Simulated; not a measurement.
Basis sets compared for C7H5⁺. Total charge 1; singlet. Geometry r2SCAN-D4/def2-SVP. The program on 4 threads of Arm Neoverse V2 on a shared host; times are rough, and most runs start from earlier orbitals.

```xyz
12

C     1.214   -0.755   -1.033
C    -0.891   -1.102   -0.130
C     1.208    1.424    0.139
C    -0.073    1.237    0.701
C     1.605    0.361   -0.636
C     0.146   -1.613   -0.940
C    -0.952    0.133    0.564
H     1.790    2.333    0.325
H     0.067   -2.592   -1.424
H    -1.888    0.264    1.118
H    -0.449    2.052    1.332
H    -1.776   -1.742   -0.015
```

The restricted singlet is unstable towards broken spin symmetry in Hartree–Fock (as tested in another run); at PBE-D4/def2-SVP, PBE-D4/def2-TZVP, PBE0-D4/def2-SVP, PBE0-D4/def2-TZVP this wasn't settled. Another isomer (singlet) lies 0.17 eV lower at PBE0-D4/def2-TZVP; other spin states weren't run for this one.

| level | functions | energy (Eh) | HOMO (eV) | LUMO (eV) | wall time |
| --- | --- | --- | --- | --- | --- |
| PBE-D4/def2-SVP | 123 | -268.8253 | -12.21 | -9.14 | 0.95 s |
| PBE0-D4/def2-SVP | 123 | -268.8373 | -13.47 | -8.33 | 1.2 s |

(1) Estimate the rows for PBE-D4/def2-TZVP (with forces), PBE0-D4/def2-TZVP.

Results:

(1) 
```csv
level,functions,energy (Eh),HOMO (eV),LUMO (eV),wall time
PBE-D4/def2-TZVP (with forces),247,-269.1115,-12.14,-9.08,2.3 s
PBE0-D4/def2-TZVP,247,-269.1217,-13.36,-8.24,3.6 s
```
